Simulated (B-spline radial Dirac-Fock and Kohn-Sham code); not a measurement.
Fl: non-radiative channels of the 4d3/2 vacancy

System: atomic flerovium, [Rn] 5f14 6d10 7s2 7p2 (predicted ground configuration).

Input file task.json (cfg lists n, l and occupation; rrms is the nuclear radius in fm):

```json
{"items": [{
  "Z": 114,
  "q": 0,
  "cfg": [[1, 0, 2], [2, 0, 2], [2, 1, 6], [3, 0, 2], [3, 1, 6], [3, 2, 10], [4, 0, 2], [4, 1, 6], [4, 2, 10], [4, 3, 14], [5, 0, 2], [5, 1, 6], [5, 2, 10], [5, 3, 14], [6, 0, 2], [6, 1, 6], [6, 2, 10], [7, 0, 2], [7, 1, 2]],
  "A": 290,
  "rrms": 6.1036,
  "do": ["binding", "quiet", "decay"],
  "holes": ["K", "L1", "L2", "L3", "M1", "M2", "M3", "M4", "M5", "N1", "N2", "N3", "N4", "N5", "N6", "N7"]
}]}
```

Launch: `python xray_run.py task.json out`

Model: independent-particle radiative and Coulomb Auger rates from relativistic LDA hole-state orbitals, with Dirac-Fock energies. Program: a B-spline atomic structure program. Kinetic energies are configuration averages from the vacuum level; the two-hole energies are estimated from single-hole states.

```tsv
transition	kinetic energy (eV)	width (meV)	share (%)
N4-N5O7	6.84	75.3	1.0
N4-N5P4	96.00	73.7	1.0
N4-N6O3	103.3	970	13.3
N4-N7O3	141.7	66.5	0.9
N4-N6O4	278.3	987	13.6
N4-N6O5	312.9	991	13.6
N4-N7O4	316.1	1010	13.9
N4-N6P1	463.6	247	3.4
N4-N6P2	509.6	235	3.2
N4-O1O4	524.9	97.5	1.3
N4-N6O6	525.6	166	2.3
N4-N6O7	532.6	182	2.5
N4-N6P3	565.0	176	2.4
N4-N6P4	622.2	106	1.5
N4-N6P5	626.8	116	1.6
N4-O2O4	645.7	80.3	1.1
N4-N7P4	660.4	93.3	1.3
N4-O1O6	770.2	48.4	0.7
N4-O1O7	777.8	43.0	0.6
N4-O3O4	882.9	147	2.0
N4-O4O4	1056.9	107	1.5
N4-O4O5	1090.7	203	2.8
N4-O4O6	1304.0	155	2.1
N4-O4O7	1309.1	214	2.9
```

Coster-Kronig rates are the weakest part of this model and often come out 1.5 to 2.5 times too large. The listed channels hold 91 % of the non-radiative rate. Summed by principal shells, of 7.28 eV in all: NNO 62.2 %, NOO 17.7 %, NNP 15.7 %, NOP 3.4 %, NNQ 0.8 %.

Values without a named source are computed, but for edge energies of neutral atoms, which are taken from tables.
